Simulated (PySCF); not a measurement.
C2H9NSi2.
SMILES with atom numbers: `[CH2:1]1[CH2:2][SiH2:3][NH:4][SiH2:5]1` (hydrogens: H6, H7 on C1; H8, H9 on C2; H10, H11 on Si3; H12 on N4; H13, H14 on Si5)

The same species was optimised twice, with GFN2-xTB and with PBE0-D3(BJ)/def2-SVP (PySCF), and the same property calculations (PySCF, gas phase) were run on both structures.

```json
{"coordinate": "Si5–H13 (Å)", "GFN2-xTB": "1.466", "PBE0-D3(BJ)/def2-SVP": "1.498", "change": "+0.032"}
{"coordinate": "Si3–H11 (Å)", "GFN2-xTB": "1.469", "PBE0-D3(BJ)/def2-SVP": "1.501", "change": "+0.032"}
{"coordinate": "Si5–H14 (Å)", "GFN2-xTB": "1.469", "PBE0-D3(BJ)/def2-SVP": "1.501", "change": "+0.032"}
{"coordinate": "Si3–H10 (Å)", "GFN2-xTB": "1.467", "PBE0-D3(BJ)/def2-SVP": "1.498", "change": "+0.031"}
{"coordinate": "C1–H6 (Å)", "GFN2-xTB": "1.091", "PBE0-D3(BJ)/def2-SVP": "1.104", "change": "+0.013"}
{"coordinate": "C2–H9 (Å)", "GFN2-xTB": "1.091", "PBE0-D3(BJ)/def2-SVP": "1.104", "change": "+0.013"}
{"coordinate": "N4–Si5 (Å)", "GFN2-xTB": "1.733", "PBE0-D3(BJ)/def2-SVP": "1.745", "change": "+0.012"}
{"coordinate": "Si3–N4 (Å)", "GFN2-xTB": "1.733", "PBE0-D3(BJ)/def2-SVP": "1.745", "change": "+0.012"}
{"coordinate": "C1–H7 (Å)", "GFN2-xTB": "1.091", "PBE0-D3(BJ)/def2-SVP": "1.102", "change": "+0.011"}
{"coordinate": "C2–H8 (Å)", "GFN2-xTB": "1.091", "PBE0-D3(BJ)/def2-SVP": "1.102", "change": "+0.011"}
{"coordinate": "N4–H12 (Å)", "GFN2-xTB": "1.004", "PBE0-D3(BJ)/def2-SVP": "1.014", "change": "+0.010"}
{"coordinate": "C1–C2 (Å)", "GFN2-xTB": "1.533", "PBE0-D3(BJ)/def2-SVP": "1.542", "change": "+0.009"}
{"coordinate": "C2–Si3 (Å)", "GFN2-xTB": "1.901", "PBE0-D3(BJ)/def2-SVP": "1.894", "change": "-0.007"}
{"coordinate": "C1–Si5 (Å)", "GFN2-xTB": "1.901", "PBE0-D3(BJ)/def2-SVP": "1.893", "change": "-0.008"}
{"coordinate": "H13–Si5–H14 (°)", "GFN2-xTB": "110.5", "PBE0-D3(BJ)/def2-SVP": "106.7", "change": "-3.8"}
{"coordinate": "H10–Si3–H11 (°)", "GFN2-xTB": "110.4", "PBE0-D3(BJ)/def2-SVP": "106.7", "change": "-3.7"}
{"coordinate": "Si3–N4–Si5 (°)", "GFN2-xTB": "118.3", "PBE0-D3(BJ)/def2-SVP": "114.8", "change": "-3.5"}
{"coordinate": "C1–Si5–N4 (°)", "GFN2-xTB": "96.4", "PBE0-D3(BJ)/def2-SVP": "98.7", "change": "+2.3"}
{"coordinate": "C2–Si3–N4 (°)", "GFN2-xTB": "96.5", "PBE0-D3(BJ)/def2-SVP": "98.8", "change": "+2.3"}
{"coordinate": "N4–Si5–H13 (°)", "GFN2-xTB": "110.7", "PBE0-D3(BJ)/def2-SVP": "112.9", "change": "+2.2"}
{"coordinate": "N4–Si3–H10 (°)", "GFN2-xTB": "110.8", "PBE0-D3(BJ)/def2-SVP": "112.8", "change": "+2.0"}
{"coordinate": "N4–Si3–H11 (°)", "GFN2-xTB": "111.3", "PBE0-D3(BJ)/def2-SVP": "113.2", "change": "+1.9"}
```

Rotational constants: A = 4799, B = 2926, C = 1976 MHz (GFN2-xTB) against A = 4716, B = 2954, C = 1978 MHz (PBE0-D3(BJ)/def2-SVP). Atoms that the bonding makes alike are paired by their places after alignment.

On the GFN2-xTB structure: lowest singlet, TDDFT (eV) 6.04 [PBE0/def2-SVPD]; lowest triplet, Tamm–Dancoff (eV) 5.75 [PBE0/def2-SVPD]; isotropic polarisability (au) 80.0 [PBE0/def2-SVPD]; HOMO (eV) -7.12 [PBE0/def2-SVPD]; LUMO (eV) 0.31 [PBE0/def2-SVPD]; dipole (D) 0.13 [PBE0/def2-SVPD]; HOMO (eV) -7.10 [PBE0/pcSseg-1]; LUMO (eV) 0.63 [PBE0/pcSseg-1]; dipole (D) 0.08 [PBE0/pcSseg-1]; GIAO shielding of C1/C2 (mean) (ppm) 179.2 [PBE0/pcSseg-1]; GIAO shielding of Si3/Si5 (mean) (ppm) 370.8 [PBE0/pcSseg-1]; GIAO shielding of N4 (ppm) 260.1 [PBE0/pcSseg-1]; N1s of N4 (eV) 403.73 [delta-SCF UKS SCAN, pcX-2 on the ionised atom, pcseg-1 elsewhere, spin-free X2C].

Q: What do these properties become on the PBE0-D3(BJ)/def2-SVP structure?

A: 
| property | level | on GFN2-xTB | on PBE0-D3(BJ)/def2-SVP | change |
| --- | --- | --- | --- | --- |
| lowest singlet, TDDFT (eV) | PBE0/def2-SVPD | 6.04 | 6.12 | +0.08 |
| lowest triplet, Tamm–Dancoff (eV) | PBE0/def2-SVPD | 5.75 | 5.80 | +0.05 |
| isotropic polarisability (au) | PBE0/def2-SVPD | 80.0 | 81.8 | +1.8 |
| HOMO (eV) | PBE0/def2-SVPD | -7.12 | -7.21 | -0.09 |
| LUMO (eV) | PBE0/def2-SVPD | 0.31 | 0.29 | -0.02 |
| dipole (D) | PBE0/def2-SVPD | 0.13 | 0.13 | 0.00 |
| energy, GFN2-xTB geometry as zero (kcal/mol) | PBE0/def2-SVPD | 0.0 | -2.3 | -2.3 |
| HOMO (eV) | PBE0/pcSseg-1 | -7.10 | -7.21 | -0.11 |
| LUMO (eV) | PBE0/pcSseg-1 | 0.63 | 0.60 | -0.03 |
| dipole (D) | PBE0/pcSseg-1 | 0.08 | 0.09 | +0.01 |
| energy, GFN2-xTB geometry as zero (kcal/mol) | PBE0/pcSseg-1 | 0.0 | -1.8 | -1.8 |
| GIAO shielding of C1/C2 (mean) (ppm) | PBE0/pcSseg-1 | 179.2 | 178.4 | -0.8 |
| GIAO shielding of Si3/Si5 (mean) (ppm) | PBE0/pcSseg-1 | 370.8 | 370.6 | -0.2 |
| GIAO shielding of N4 (ppm) | PBE0/pcSseg-1 | 260.1 | 257.5 | -2.6 |
| N1s of N4 (eV) | delta-SCF UKS SCAN, pcX-2 on the ionised atom, pcseg-1 elsewhere, spin-free X2C | 403.73 | 403.94 | +0.21 |

The heavy atoms differ by 0.026 Å rms after alignment (one structure mirrored). Among all bonds Si3–H10, Si3–H11, Si5–H13 and Si5–H14 change most and about equally (+0.031 to +0.032 Å). Changes are differences of the printed values. Neither structure is proved a minimum here.

Cost: 7 timed runs behind this (inputs of 14 atoms) took 16 to 97 s of wall time each (median 28 s), on one thread (processor not recorded). Among them: PBE0/pcSseg-1 NMR shielding (2 runs), 16 s each; PBE0-D3(BJ)/def2-SVP geometry optimisation, 32 s; TDDFT PBE0/def2-SVPD (2 runs), 17 to 97 s each. The times give a sense of scale, and aren't a controlled comparison.
